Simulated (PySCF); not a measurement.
# Computed structure and properties of [Cm(NH)2]−

System: [Cm(NH)2]− (octet); start: template (D∞h). Method: PySCF 2.14.0, UKS PBE0, Cm Stuttgart RSC 1997 with ECP60, N def2-SVP, H def2-SVP; non-relativistic Hamiltonian with scalar-relativistic core potentials where named; density fitting; no spin-orbit coupling.

Input of the relaxation:

```python
mol = gto.M(atom='''
Cm     0.00000     0.00000     0.00000
N      0.00000     0.00000     2.00620
H      0.00000     0.00000     3.02620
N      0.00000     0.00000    -2.00620
H      0.00000     0.00000    -3.02620''',
    basis={'Cm': 'Stuttgart RSC 1997', 'N': 'def2-SVP', 'H': 'def2-SVP'},
    ecp={'Cm': 'Stuttgart RSC 1997'},
    charge=-1, spin=7)
mf = dft.UKS(mol, xc='PBE0')
mf.grids.atom_grid = (50, 194)  # f atoms: unpruned, at least (60, 302)
mf = mf.density_fit()  # fitting sets: Cm AutoAux, N def2-universal-JKFIT, H def2-universal-JKFIT
mf.conv_tol = 1e-08; mf.max_cycle = 55
mf.kernel(dm0)  # dm0: converged density of the start geometry
# quasi-Newton relaxation in Cartesian coordinates to a largest gradient under 0.00045 Eh/bohr, steps kept in the point group
```

Run from Python with OMP_NUM_THREADS=4; the lines above give its settings. Where DIIS fails, smearing, a level shift and second-order steps follow.
It took 19 s on 4 threads of Arm Neoverse V1, on a shared host, from the converged density of the start.

Course of the relaxation:

```
step  energy above end (eV)  largest force component within the symmetry (eV/Å)
   0                 0.2300                                               2.011
   1                 0.0082                                               0.259
   2                 0.0001                                               0.038
   3                 0.0000                                               0.001
```

Relaxed geometry (D∞h):

```xyz
5

Cm    0.0000    0.0000    0.0000
N     0.0000    0.0000    2.0992
H     0.0000    0.0000    3.1263
N     0.0000    0.0000   -2.0992
H     0.0000    0.0000   -3.1263
```

```
    contact      Å
Cm1–N2 (NH)  2.099
Cm1–N4 (NH)  2.099
```

On the finer grid (75, 302):

```yaml
HOMO: 0.36 eV
LUMO: 1.38 eV
Dipole_about_the_centre_of_mass: 0.00 D
Spin_squared: 15.819
Set_of_Mulliken_populations_of_Cm1_outside_the_core_potential: s 4.16, p 12.53, d 11.59, f 7.60
D3_BJ_dispersion_energy_not_in_the_energies: -0.078 eV
```

```
atom  Mulliken (e)  Löwdin (e)  spin (e)
 Cm1          0.12       -0.67      7.11
  N2         -0.57       -0.18     -0.07
  H3          0.00        0.02      0.02
  N4         -0.57       -0.18     -0.07
  H5          0.00        0.02      0.02
```

A run from another start found a lower state at the relaxed geometry. The highest filled level lies above zero, as often for anions with such functionals and bases; it isn't the detachment energy.

No frequency check is given for this geometry.

Rigid scan of NH along the line from its metal:

(distance to N2 (Å), energy (eV)): (1.80, 0.761), (1.90, 0.482), (2.00, 0.107), (2.10, 0.000), (2.20, 0.083), (2.30, 0.295), (2.40, 0.591), (2.55, 1.116)

One start shape was tried, so this needn't be the lowest isomer.

Open shells may have lower solutions than the one found.
